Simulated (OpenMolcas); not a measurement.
# Cm4+: effect of the metal basis and ligand basis

Cm4+ with 6 ligands (iodide) in tetragonal octahedral coordination (D4h) at 2.98 Å, the axial distance 3.040 Å. A charge of +0.333 e stands 3.2 Å behind each ligand.

```json
{
 "Program": "OpenMolcas",
 "Method": "CASSCF",
 "Spin-orbit coupling": "state interaction with AMFI integrals over the reference wave functions"
}
```

Fixed: active space 6 electrons in 7 orbitals (5f), DKH2 Hamiltonian.

States (labels of D4, the rotations of D4h). Energies in cm-1 above the lowest state or level, χT in cm3 K/mol.

```csv
Run,Metal basis,Ligand basis,Ground state,First state of that spin,First gap with spin-orbit (degeneracies),χT at 300 K,Cost
A,ANO-RCC-VDZP,ANO-RCC-VDZP,7E,7A2 198.1,"2530 (1, 1)",0.195,roughly 8 core-minutes
B,ANO-RCC-VTZP,ANO-RCC-VTZP,7E,7A2 216.8,"2456 (1, 1)",0.201,roughly 40 core-minutes
```

Costs are those of the RASSCF and RASSI steps.

High states are left out of the spin-orbit mixing, so the order of close 5f levels may be wrong. Without dynamic correlation the ligand-field splitting of an f shell can come out too small, at times by half. No measured value stands beside these numbers; the geometry was imposed, not optimised, and the real ion may take another.

Hardware for the timed runs behind this: one thread of Arm Neoverse V1 or Intel Xeon 6975P-C (Granite Rapids). The hosts were shared with other jobs.
